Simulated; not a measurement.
Isoelectronic series with 13 electrons, all held in the configuration [Ne] 3s2 3p1, which need not be the ground one along the series. Calculated with a radial shooting solver on a logarithmic mesh with Libxc functionals: non-relativistic Kohn-Sham, PBE, spin-polarised, spherical densities, point nucleus; open shells are filled with parallel spins first (spin-orbit coupling, left out, can overturn this in heavy ions). Total energies (hartree) and mean radii <r> (bohr) (* marks an orbital that is empty in some or all of the ions):

[
 {"ion": "Mn12+", "E (hartree)": "-1089.74204", "3d down*": "0.6847", "3d up*": "0.6851", "3p down*": "0.7321", "3p up": "0.7308", "3s down": "0.7373", "3s up": "0.7360"},
 {"ion": "As20+", "E (hartree)": "-2001.80807", "3d down*": "0.4439", "3d up*": "0.4444", "3p down*": "0.4953", "3p up": "0.4948", "3s down": "0.5105", "3s up": "0.5098"},
 {"ion": "Nb28+", "E (hartree)": "-3191.27173", "3d down*": "0.3300", "3d up*": "0.3303", "3p down*": "0.3752", "3p up": "0.3749", "3s down": "0.3911", "3s up": "0.3907"},
 {"ion": "In36+", "E (hartree)": "-4658.09806", "3d down*": "0.2630", "3d up*": "0.2633", "3p down*": "0.3021", "3p up": "0.3020", "3s down": "0.3172", "3s up": "0.3169"},
 {"ion": "La44+", "E (hartree)": "-6402.2736", "3d down*": "0.2188", "3d up*": "0.2190", "3p down*": "0.2530", "3p up": "0.2529", "3s down": "0.2669", "3s up": "0.2667"},
 {"ion": "Tb52+", "E (hartree)": "-8423.7921", "3d down*": "0.1874", "3d up*": "0.1875", "3p down*": "0.2176", "3p up": "0.2176", "3s down": "0.2303", "3s up": "0.2302"},
 {"ion": "Ta60+", "E (hartree)": "-10722.6501", "3d down*": "0.1639", "3d up*": "0.1640", "3p down*": "0.1910", "3p up": "0.1909", "3s down": "0.2026", "3s up": "0.2025"},
 {"ion": "Tl68+", "E (hartree)": "-13298.8458", "3d down*": "0.1456", "3d up*": "0.1457", "3p down*": "0.1701", "3p up": "0.1701", "3s down": "0.1809", "3s up": "0.1808"},
 {"ion": "Ac76+", "E (hartree)": "-16152.3778", "3d down*": "0.1310", "3d up*": "0.1311", "3p down*": "0.1534", "3p up": "0.1534", "3s down": "0.1633", "3s up": "0.1633"},
 {"ion": "Bk84+", "E (hartree)": "-19283.2455", "3d down*": "0.1191", "3d up*": "0.1192", "3p down*": "0.1397", "3p up": "0.1396", "3s down": "0.1489", "3s up": "0.1488"},
 {"ion": "Db92+", "E (hartree)": "-22691.4482", "3d down*": "0.1092", "3d up*": "0.1092", "3p down*": "0.1282", "3p up": "0.1282", "3s down": "0.1368", "3s up": "0.1368"}
]

Cost: 11 timed runs behind this needed 0.08 to 0.09 s of wall time each (median 0.08 s), on one thread (processor not recorded).
